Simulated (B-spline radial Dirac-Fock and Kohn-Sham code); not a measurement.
# Compton profile of Bk⁸⁷⁺

System: the Bk⁸⁷⁺ ion, configuration 1s2 2s2 2p6.

Calculated with a B-spline atomic structure program, using the impulse approximation on relativistic Hartree-Fock (Dirac-Fock) wave functions, averaged over the configuration. pz is in atomic units of momentum; subshell profiles are per electron, for a selection of subshells; open shells are spread over both j values by their weights.

```
 pz   J total  J 1s1/2   J 2p1/2   J 2p3/2
  0    0.1408  0.00681    0.0115    0.0140
1.6    0.1405  0.00680    0.0115    0.0140
1.8    0.1404  0.00680    0.0115    0.0140
  2    0.1403  0.00680    0.0115    0.0140
2.5    0.1400  0.00680    0.0115    0.0140
  3    0.1397  0.00679    0.0115    0.0140
  4    0.1389  0.00678    0.0115    0.0140
  5    0.1378  0.00677    0.0115    0.0140
  7    0.1349  0.00673    0.0115    0.0139
 10    0.1290  0.00665    0.0114    0.0138
 15    0.1153  0.00646    0.0110    0.0130
 20   0.09875  0.00621    0.0103    0.0117
 30   0.06549  0.00557   0.00796   0.00792
 40   0.04087  0.00483   0.00539   0.00455
 60   0.01700  0.00337   0.00206   0.00124
100  0.004765  0.00146  0.000327  0.000108
```

J(0) = 0.1408. The 2p3/2 subshell gives the largest part, 40 %.

Mean momentum ⟨p⟩ by subshell (a.u.): 1s1/2 124, 2s1/2 44.7, 2p1/2 57.4, 2p3/2 44.8.
